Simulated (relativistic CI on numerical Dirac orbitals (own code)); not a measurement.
## Calculated levels, Hs LXXX

Method of calculation: Dirac-Coulomb-Breit CI, orbitals from a KLI potential per configuration, model QED (radiative potential, 1s self-energy scaled to tabulated hydrogen-like ionisation energies), unscaled Slater integrals (own radial code, finite nucleus).

Configuration list (outside the closed core [Ar]): 3d10.4s, 3d10.4p, 3d10.4d, 3d10.4f, 3d10.5s, 3d10.5p, 3d10.5d, 3d10.5f, 3d9.4s2, 3d10.5g, 3d9.4p2, 3d8.4s.4p2, 3d10.6s, 3d9.4p.4d, 3d9.4s.4p, 3d10.6p, 3d8.4s.4d2, 3d9.4p.4f, 3d10.6d, 3d10.6f, 3d9.4d2, 3d8.4s.4f2, 3d9.4d.4f, 3d9.4s.4d, 3d10.7s, 3d9.4f2, 3d9.4s.4f, 3d10.8s, 3d8.4s2.4p, 3d8.4s2.4d, 3d9.4s.5s, 3d8.4s2.4f, 3d9.4s.5p, 3d8.4s.4p.4d, 3d9.4s.5d, 3d8.4s.4p.4f. Levels of other configurations are missing.

The lowest level is 3d10.4s 2S_1/2, with 100 % of that term; Hund's rules for 3d10.4s give 2S with J = 1/2, in agreement.

```
No.  Configuration  Term    J   E (eV)    %  Landé g  Lifetime (s)
  1        3d10.4s    2S  1/2     0.00  100    1.982              
  2        3d10.4p   2P°  1/2   198.65  100    0.645      7.83e-12
  3        3d10.4p   2P°  3/2   989.89  100    1.320      5.86e-14
  4        3d10.4d    2D  3/2  1260.45  100    0.785      5.01e-14
  5        3d10.4d    2D  5/2  1407.80  100    1.187      5.87e-13
  6        3d10.4f   2F°  5/2  1683.48  100    0.844      8.15e-13
  7        3d10.4f   2F°  7/2  1730.51  100    1.131      1.75e-12
  8        3d10.5s    2S  1/2  2932.98  100    1.990      1.03e-14
  9        3d10.5p   2P°  1/2  3029.22  100    0.654      1.10e-14
 10        3d10.5p   2P°  3/2  3407.00  100    1.325      3.14e-14
 11        3d10.5d    2D  3/2  3538.43  100    0.791      2.47e-14
 12        3d10.5d    2D  5/2  3611.36  100    1.192      1.67e-14
 13        3d9.4s2    2D  5/2  3695.70  100    1.174      1.31e-11
 14        3d10.5f   2F°  5/2  3735.51  100    0.849      9.22e-15
 15        3d10.5f   2F°  7/2  3761.38  100    1.136      9.16e-15
 16        3d10.5g    2G  7/2  3830.17  100    0.882      5.25e-15
 17        3d10.5g    2G  9/2  3842.21  100    1.104      5.35e-15
 18      3d9.4s.4p   4D°  5/2  3868.81   29    1.245      4.07e-11
 19      3d9.4s.4p   2F°  7/2  3882.75   43    1.216      1.63e-11
 20      3d9.4s.4p   2F°  5/2  3884.30   37    1.122      8.24e-12
 21      3d9.4s.4p   2P°  3/2  3885.84   39    1.119      6.42e-12
 22        3d9.4p2    2D  5/2  4088.81   37    1.174      3.32e-12
 23        3d9.4s2    2D  3/2  4095.38  100    0.770      4.21e-12
 24      3d9.4s.4p   4F°  3/2  4268.87   64    0.609      9.31e-14
 25      3d9.4s.4p   2F°  5/2  4282.71   40    0.990      7.07e-12
 26      3d9.4s.4p   2P°  3/2  4286.80   29    1.080      1.69e-14
 27      3d9.4s.4p   4D°  1/2  4288.32   52    0.407      1.46e-14
 28        3d10.6s    2S  1/2  4403.25  100    1.994      1.19e-14
 29        3d10.6p   2P°  1/2  4456.88  100    0.658      1.21e-14
 30        3d9.4p2    2D  3/2  4490.55   43    0.770      1.89e-14
```

Energies count from the lowest computed level; ° marks odd parity; lifetimes are radiative, by E1, M1, E2, M2 decay to levels of this space only.

The mean weight of the leading LS term, summed over parents, in these 30 levels is 80 %, and that of the leading jj configuration (from the same eigenvectors) 100 %, so jj coupling describes them better and the LS labels are nominal.

At this charge energies of transitions that change n are usually good to better than 1 %, and those within a shell (Δn = 0) to a few per cent.

LS names give the leading component of a level, which can be under half, so a name can repeat, a term be missing and a line seem to break the LS rules.

Timing: the run behind this needed 8 s of wall time on one thread (processor not recorded).
